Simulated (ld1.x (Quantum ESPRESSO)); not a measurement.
Logarithmic derivatives: lutetium, PAW

ld1.x (Quantum ESPRESSO) 7.5 input, shortened:

```
&input
   title='Lu', zed=71., rel=1, dft='PZ', iswitch=3,
   config='[Xe] 4f14 5d1 6s2 6p0'
 /
 &inputp
   pseudotype=3, lpaw=.true., tm=.true., lloc=-1, rcloc=0.95,
   nlcc=.true., new_core_ps=.true., rcore=0.75,
   which_augfun='GAUSS', rmatch_augfun=0.95
 /
8
5S  1  0   2.00   0.00  1.50  2.10  0.0
6S  2  0   2.00   0.00  1.50  2.10  0.0
5P  2  1   6.00   0.00  1.90  2.45  0.0
6P  3  1   0.00   0.00  1.90  2.45  0.0
5D  3  2   1.00   0.00  2.65  3.00  0.0
5D  3  2   0.00   0.30  2.65  3.00  0.0
4F  4  3  14.00   0.00  0.90  1.15  0.0
4F  4  3   0.00  -0.25  0.90  1.15  0.0
 &test
   configts(1)='4f14 5s2 5p6 5d1 6s2 6p0'
 /
```

The phase is arctan(r·u′/u) with u = r·R(r), unwrapped; energies in Ry, scanned from -6 to 5 Ry. A pole is an energy at which the radial function vanishes at the test radius. The pseudo phase is shifted by a multiple of π to meet the all-electron one at the reference energy, and phase errors are pseudo minus all-electron; the curves can meet again beyond the range given. Levels narrower than the energy grid can be missing from the lists of poles. Where the grid stepped over a known ghost or core level, its pole and its step of π were put in at the level’s energy.

Task: For each channel, where are the poles, and over which energies does the pseudopotential scatter like the atom?

Result:

| channel | radius (bohr) | reference energy (Ry) | poles, all-electron | poles, pseudo | unbroken range about the reference energy with phases within 0.05 rad | phase error 1 Ry above the reference energy (rad) |
| --- | --- | --- | --- | --- | --- | --- |
| s | 3.26 | -0.35 | -4.48, 1.03 | -4.48, 1.06 | below 2.6 | +0.004 |
| p | 3.26 | -0.10 | -2.30, 2.16 | -2.30, 4.26 | below 0.1 | +0.544 |
| d | 3.26 | -0.14 | 0.29, 4.24 | -5.54, 0.29, 4.37 | above -5.5 | +0.000 |
| f | 3.26 | -0.72 | -0.71, 2.76 | -0.71, 2.76 | the whole range | -0.000 |

Note: ghost state, extra bound levels that the all-electron valence spectrum of the same l lacks: d at -75.4 eV (s, p not tested). A true bound ghost makes a file unfit for plane-wave use. Its overlap operator is not positive definite in a basis up to 400 Ry (lowest eigenvalue s -0.10, p -0.85), so the file is unfit for use: the generalised eigenproblem breaks down once the basis is large enough, and its test numbers describe a broken file.

Phases in the p channel:

```tsv
E (Ry)	all-electron	pseudo
-6.00	1.439	1.440
-5.48	1.433	1.433
-4.96	1.424	1.425
-4.44	1.414	1.415
-3.92	1.402	1.403
-3.40	1.385	1.387
-2.88	1.355	1.359
-2.36	-0.593	-0.577
-1.84	-1.788	-1.779
-1.32	-1.850	-1.834
-0.80	-1.945	-1.916
-0.28	-2.170	-2.155
0.24	-3.090	-2.822
0.76	-4.259	-3.634
1.28	-4.549	-4.201
1.80	-4.662	-4.439
2.32	-4.731	-4.552
2.84	-4.788	-4.618
3.36	-4.849	-4.661
3.88	-4.942	-4.693
4.40	-5.154	-4.719
4.92	-6.138	-4.742
```

Timing: the run behind this took 6.7 s (wall time) on one thread (processor not recorded).
